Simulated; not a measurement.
Reactions of `N[B]([SiH3])[SbH2]`.

Isolated molecules relaxed with PBE0-D4/def2-TZVP; ΔE leaves out vibrations. CBS: MP2 limit from def2 TZ/QZ plus the TZ coupled-cluster correction, frozen cores. This one scheme is used for every species. Functionals use def2-TZVPP. def2 core potentials past Kr. For Sb outer-core shells are correlated without core-valence functions, which leaves a few kJ/mol of doubt a bond. One conformer a species, not always the lowest.

| reaction | CCSD/CBS(def2) (kJ/mol) | HF/CBS(def2) (kJ/mol) | MP2/CBS(def2) (kJ/mol) | ωB97X-V (kJ/mol) | CCSD(T)/CBS(def2) (kJ/mol) |
| --- | --- | --- | --- | --- | --- |
| `N[B]([SiH3])[SbH2]` + `BC(C)C` → `BB(N)[SiH3]` + `C[CH](C)[SbH2]` | 51 | 57 | 53 | 50 | 50 |
| `N[B]([SiH3])[SbH2]` + CH₄ → `CB(N)[SiH3]` + `[SbH3]` | 18 | 3 | 28 | 10 | 21 |
| `N[B]([SiH3])[SbH2]` + PH₃ → `[SiH3]P` + `N[BH][SbH2]` | -31 | -39 | -33 | -31 | -29 |
| `N[B]([SiH3])[SbH2]` + `BC` → `CB[SiH3]` + `N[BH][SbH2]` | 7 | 1 | 12 | 4 | 8 |
| `N[B]([SiH3])[SbH2]` + `CF` → `NB([SiH3])CF` + `[SbH3]` | 8 | -4 | 18 | -3 | 10 |
| `N[B]([SiH3])[SbH2]` + `BC` → `BCB(N)[SiH3]` + `[SbH3]` | 2 | -2 | 7 | -6 | 2 |
| `N[B]([SiH3])[SbH2]` + H₂S → `[SiH3]S` + `N[BH][SbH2]` | -66 | -82 | -70 | -66 | -64 |
| `N[B]([SiH3])[SbH2]` + `CN[SiH3]` → `CN([SiH3])[SiH3]` + `N[BH][SbH2]` | -66 | -79 | -71 | -64 | -65 |
| `N[B]([SiH3])[SbH2]` + `NN[SiH3]` → `NN([SiH3])[SiH3]` + `N[BH][SbH2]` | -66 | -81 | -71 | -64 | -65 |

Largest T1 diagnostic: 0.014, for `N[B]([SiH3])[SbH2]`.

Wall-clock times of runs on species here (3 to 14 atoms): PBE0-D4/def2-TZVPP single point (21 runs), 0.25 to 6 s each; wB97X-V/def2-TZVPP single point (21 runs), 0.45 to 15 s each; CCSD(T)/def2-TZVPP single point (21 runs), 0.3 s to 12 min each; PBE0-D4/def2-TZVP vibrational analysis (20 runs), 1.7 s to 5.3 min each. They ran on 2 to 4 threads of various Arm Neoverse and Intel Xeon processors (where recorded). Some hosts were shared, so the times are rough. The program was a development build.
